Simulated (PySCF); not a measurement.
**Nuclear quadrupole coupling in `NC(=O)[C@@]12C[C@@H]1[C@@H]2C=O`**

Compound: C6H7NO2.
Z-matrix (Å and degrees, GFN2-xTB geometry), rows numbered from 1:
```
N 
C   1  1.3571
O   2  1.2123  1  123.12
C   2  1.4687  1  114.47  3   179.71
C   4  1.5070  2  129.54  1   172.64
C   5  1.4868  4   59.98  2   123.76
C   6  1.5039  4   60.85  5  -122.37
C   7  1.4779  4  122.01  6  -113.51
O   8  1.2026  7  123.05  4  -133.12
H   1  1.0060  2  118.07  3     3.94
H   1  1.0041  2  122.20  3   171.72
H   5  1.0801  4  119.50  6   110.98
H   5  1.0827  4  115.91  6  -107.25
H   6  1.0695  4  132.23  5   120.41
H   7  1.0896  4  115.58  6   105.89
H   8  1.1030  7  116.14  4    46.53
```

Field gradients from the PBE0/pcSseg-1 density (PySCF, non-relativistic), principal values in atomic units, ordered |Vxx| ≤ |Vyy| ≤ |Vzz|:

| atom | Vxx | Vyy | Vzz |
| --- | --- | --- | --- |
| N1 | 0.4542 | 0.5059 | -0.9601 |
| O3 | 0.7074 | 0.8557 | -1.5631 |
| O9 | 0.4736 | 1.6108 | -2.0843 |

**Question.** Find the asymmetry η = (Vxx − Vyy)/Vzz and the couplings χ = eQV/h (234.96 MHz × Q in barn × V in au), with Q(14N) = 0.02044 b, Q(17O) = −0.0256 b.

**Answer.** 
```json
{"atom": "N1", "environment": "amide nitrogen", "nucleus": "14N", "η": "0.05", "χzz (MHz)": "-4.611", "χxx (MHz)": "2.181", "χyy (MHz)": "2.430"}
{"atom": "O3", "environment": "amide oxygen", "nucleus": "17O", "η": "0.09", "χzz (MHz)": "9.40", "χxx (MHz)": "-4.25", "χyy (MHz)": "-5.15"}
{"atom": "O9", "environment": "aldehyde oxygen", "nucleus": "17O", "η": "0.55", "χzz (MHz)": "12.54", "χxx (MHz)": "-2.85", "χyy (MHz)": "-9.69"}
```

**Question.** What is Vzz at O9 in SI units (1 au = 9.71736 × 10²¹ V/m²)?

**Answer.** -2.0843 au = -20.254 × 10²¹ V/m².

**Question.** And the gradient at the other heavy atoms, for which no coupling is worked out here?

**Answer.** 
```
atom                    environment  Vzz (au)     η
  C2          amide carbonyl carbon     0.380  0.48
  C4  sp3 carbon at a ring junction    -0.225  0.35
  C5     three-membered-ring carbon    -0.168  0.70
  C6  sp3 carbon at a ring junction    -0.197  0.54
  C7  sp3 carbon next to a carbonyl     0.108  0.88
  C8                aldehyde carbon     0.559  0.03
```

Were the hydrogens deuterons (Q(2H) = 0.00286 b), χzz would run from 186 kHz (H16) to 282 kHz (H11).

The structure is a single GFN2-xTB conformer in the gas phase; no vibrational or solvent corrections. GFN2-xTB bond lengths can be off by several hundredths of an ångström, more for odd bonds, and the gradients follow them. These gradients aren't converged with respect to the basis.

The PBE0/pcSseg-1 NMR shielding run behind this (16 atoms in its input) took 34 s of wall time on one thread of Arm Neoverse V1, with a peak memory of 0.84 GiB. The host was shared with other jobs.
